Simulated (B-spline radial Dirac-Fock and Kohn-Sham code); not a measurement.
Photoemission from Db⁴⁺ at 2880 eV, detector at θ = 54.7°, φ = 180°

System: Db⁴⁺ in the configuration [Rn] 5f14 6d1 (predicted ground configuration). The computed values come from a B-spline atomic structure program: Dirac-Hartree-Slater photoionisation with a Latter tail; cross sections with all multipoles, angular parameters from the dipole term and its interference with E2. Thresholds are orbital energies of the model. For linearly polarised light dσ/dΩ = σ/(4π) [1 + β P₂(cos θ) + (δ + γ cos²θ) sin θ cos φ], with θ from the polarisation vector and φ the angle between the beam and the projection of the electron momentum on the plane normal to the polarisation. The dipole factor is 1 + βP₂ and the non-dipole term is the rest of the bracket. Open shells are filled statistically over j.

| subshell | threshold (eV) | σ (kb) | β | γ | δ | dipole factor | non-dipole term | dσ/dΩ (kb/sr) |
| --- | --- | --- | --- | --- | --- | --- | --- | --- |
| 4s | 2366.8 | 11.7 | 1.03 | 1.18 | 0.016 | 1.001 | -0.335 | 0.621 |
| 4p1/2 | 2160.1 | 10.1 | 0.73 | 0.98 | 0.106 | 1.001 | -0.353 | 0.520 |
| 4p3/2 | 1651.6 | 53.5 | 1.00 | 0.44 | 0.032 | 1.001 | -0.144 | 3.65 |
| 4d3/2 | 1324.0 | 75.9 | 0.87 | 0.04 | 0.014 | 1.001 | -0.022 | 5.91 |
| 4d5/2 | 1236.1 | 110 | 1.19 | -0.01 | 0.010 | 1.001 | -0.004 | 8.71 |
| 4f5/2 | 803.4 | 96.4 | 1.03 | 0.16 | 0.087 | 1.001 | -0.113 | 6.81 |
| 4f7/2 | 778.1 | 120 | 1.04 | 0.18 | 0.088 | 1.001 | -0.122 | 8.38 |
| 5s | 605.1 | 4.49 | 1.29 | 0.89 | 0.000 | 1.001 | -0.244 | 0.271 |
| 5p1/2 | 515.8 | 4.25 | 1.42 | 0.80 | -0.031 | 1.001 | -0.193 | 0.273 |
| 5p3/2 | 377.4 | 15.9 | 1.33 | 0.25 | -0.010 | 1.001 | -0.061 | 1.19 |
| 5d3/2 | 245.8 | 17.5 | 1.18 | -0.03 | 0.005 | 1.001 | +0.003 | 1.40 |
| 5d5/2 | 225.4 | 24.6 | 1.40 | -0.04 | 0.007 | 1.001 | +0.006 | 1.97 |
| 5f5/2 | 75.16 | 12.5 | 1.14 | 0.26 | 0.082 | 1.001 | -0.138 | 0.856 |
| 5f7/2 | 71.53 | 15.2 | 1.13 | 0.29 | 0.083 | 1.001 | -0.146 | 1.04 |
| 6s | 131.5 | 1.06 | 1.34 | 0.81 | -0.001 | 1.001 | -0.220 | 0.0659 |
| 6p1/2 | 102.3 | 0.889 | 1.50 | 0.68 | -0.034 | 1.001 | -0.158 | 0.0596 |
| 6p3/2 | 77.31 | 2.76 | 1.38 | 0.21 | -0.012 | 1.001 | -0.048 | 0.210 |
| 6d3/2 | 44.26 | 0.183 | 1.22 | -0.03 | 0.006 | 1.001 | +0.003 | 0.0146 |
| 6d5/2 | 42.17 | 0.247 | 1.43 | -0.04 | 0.007 | 1.001 | +0.005 | 0.0198 |
